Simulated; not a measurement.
Rg I, configuration [Rn] 5f14 6d9.5 7s1 7d0.5 (fractional occupations, a model configuration).

All-electron calculation, scalar-relativistic Kohn-Sham, PBE, spin-polarised, spherical densities, finite nucleus; open shells are filled with parallel spins first (spin-orbit coupling, left out, can overturn this in heavy ions); Fermi nuclear charge, rms radius 6.05 fm (estimated from 0.836 A^(1/3) + 0.57 fm). Program: a radial shooting solver on a logarithmic mesh with Libxc functionals.

Energy parts (Ry):
| part | energy |
|---|---|
| total | -91562.0268 |
| kinetic | 120209.8191 |
| electron-nucleus | -243143.1978 |
| Hartree | 32712.9299 |
| exchange-correlation | -1341.5780 |

Orbitals (lengths in bohr, moments of r in powers of bohr; r(90%) holds 90 % of the orbital's charge):
[
 {"orbital": "1s up", "occ.": "1", "eigenvalue (Ry)": "-13779.85", "r(90%)": "0.0190", "<r^2>": "0.0001453"},
 {"orbital": "1s down", "occ.": "1", "eigenvalue (Ry)": "-13779.85", "r(90%)": "0.0190", "<r^2>": "0.0001453"},
 {"orbital": "2s up", "occ.": "1", "eigenvalue (Ry)": "-2792.303", "r(90%)": "0.0663", "<r^2>": "0.002114"},
 {"orbital": "2s down", "occ.": "1", "eigenvalue (Ry)": "-2792.301", "r(90%)": "0.0663", "<r^2>": "0.002114"},
 {"orbital": "2p up", "occ.": "3", "eigenvalue (Ry)": "-2112.090", "r(90%)": "0.0692", "<r^2>": "0.002181"},
 {"orbital": "2p down", "occ.": "3", "eigenvalue (Ry)": "-2112.089", "r(90%)": "0.0692", "<r^2>": "0.002181"},
 {"orbital": "3s up", "occ.": "1", "eigenvalue (Ry)": "-746.1545", "r(90%)": "0.161", "<r^2>": "0.01374"},
 {"orbital": "3s down", "occ.": "1", "eigenvalue (Ry)": "-746.1534", "r(90%)": "0.161", "<r^2>": "0.01374"},
 {"orbital": "3p up", "occ.": "3", "eigenvalue (Ry)": "-564.4302", "r(90%)": "0.178", "<r^2>": "0.01639"},
 {"orbital": "3p down", "occ.": "3", "eigenvalue (Ry)": "-564.4292", "r(90%)": "0.178", "<r^2>": "0.01639"},
 {"orbital": "3d up", "occ.": "5", "eigenvalue (Ry)": "-451.8149", "r(90%)": "0.169", "<r^2>": "0.01399"},
 {"orbital": "3d down", "occ.": "5", "eigenvalue (Ry)": "-451.8135", "r(90%)": "0.169", "<r^2>": "0.01399"},
 {"orbital": "4s up", "occ.": "1", "eigenvalue (Ry)": "-211.6919", "r(90%)": "0.333", "<r^2>": "0.06143"},
 {"orbital": "4s down", "occ.": "1", "eigenvalue (Ry)": "-211.6901", "r(90%)": "0.333", "<r^2>": "0.06143"},
 {"orbital": "4p up", "occ.": "3", "eigenvalue (Ry)": "-152.8697", "r(90%)": "0.376", "<r^2>": "0.07744"},
 {"orbital": "4p down", "occ.": "3", "eigenvalue (Ry)": "-152.8679", "r(90%)": "0.376", "<r^2>": "0.07744"},
 {"orbital": "4d up", "occ.": "5", "eigenvalue (Ry)": "-110.0092", "r(90%)": "0.397", "<r^2>": "0.08355"},
 {"orbital": "4d down", "occ.": "5", "eigenvalue (Ry)": "-110.0071", "r(90%)": "0.397", "<r^2>": "0.08355"},
 {"orbital": "4f up", "occ.": "7", "eigenvalue (Ry)": "-69.90847", "r(90%)": "0.390", "<r^2>": "0.07576"},
 {"orbital": "4f down", "occ.": "7", "eigenvalue (Ry)": "-69.90650", "r(90%)": "0.390", "<r^2>": "0.07576"},
 {"orbital": "5s up", "occ.": "1", "eigenvalue (Ry)": "-54.15863", "r(90%)": "0.649", "<r^2>": "0.2380"},
 {"orbital": "5s down", "occ.": "1", "eigenvalue (Ry)": "-54.15510", "r(90%)": "0.649", "<r^2>": "0.2380"},
 {"orbital": "5p up", "occ.": "3", "eigenvalue (Ry)": "-34.65846", "r(90%)": "0.754", "<r^2>": "0.3188"},
 {"orbital": "5p down", "occ.": "3", "eigenvalue (Ry)": "-34.65502", "r(90%)": "0.754", "<r^2>": "0.3188"},
 {"orbital": "5d up", "occ.": "5", "eigenvalue (Ry)": "-19.14368", "r(90%)": "0.868", "<r^2>": "0.4112"},
 {"orbital": "5d down", "occ.": "5", "eigenvalue (Ry)": "-19.13969", "r(90%)": "0.868", "<r^2>": "0.4112"},
 {"orbital": "5f up", "occ.": "7", "eigenvalue (Ry)": "-4.94188", "r(90%)": "1.10", "<r^2>": "0.6214"},
 {"orbital": "5f down", "occ.": "7", "eigenvalue (Ry)": "-4.93556", "r(90%)": "1.10", "<r^2>": "0.6204"},
 {"orbital": "6s up", "occ.": "1", "eigenvalue (Ry)": "-9.55180", "r(90%)": "1.34", "<r^2>": "1.008"},
 {"orbital": "6s down", "occ.": "1", "eigenvalue (Ry)": "-9.54087", "r(90%)": "1.34", "<r^2>": "1.006"},
 {"orbital": "6p up", "occ.": "3", "eigenvalue (Ry)": "-4.43022", "r(90%)": "1.71", "<r^2>": "1.611"},
 {"orbital": "6p down", "occ.": "3", "eigenvalue (Ry)": "-4.40769", "r(90%)": "1.71", "<r^2>": "1.602"},
 {"orbital": "6d up", "occ.": "5", "eigenvalue (Ry)": "-0.76124", "r(90%)": "2.78", "<r^2>": "3.852"},
 {"orbital": "6d down", "occ.": "4.5", "eigenvalue (Ry)": "-0.71115", "r(90%)": "2.77", "<r^2>": "3.821"},
 {"orbital": "7s up", "occ.": "1", "eigenvalue (Ry)": "-0.87402", "r(90%)": "3.62", "<r^2>": "6.953"},
 {"orbital": "7d up", "occ.": "0.5", "eigenvalue (Ry)": "-0.03616", "r(90%)": "21.1", "<r^2>": "239.6"}
]

The highest occupied level is 7d up at -0.492 eV. The electron density at the nucleus is 3.697e+07 e/bohr^3 (large components only). Summed over all electrons, <r^2> = 192.8 bohr^2, which gives a Langevin (diamagnetic) susceptibility term of -153 x 10^-6 cm^3/mol.

Empty levels of this run are not shown, since the potential may be unsettled where no density lies.

Cost: the calculation behind this needed 1.1 s on one thread (processor not recorded).
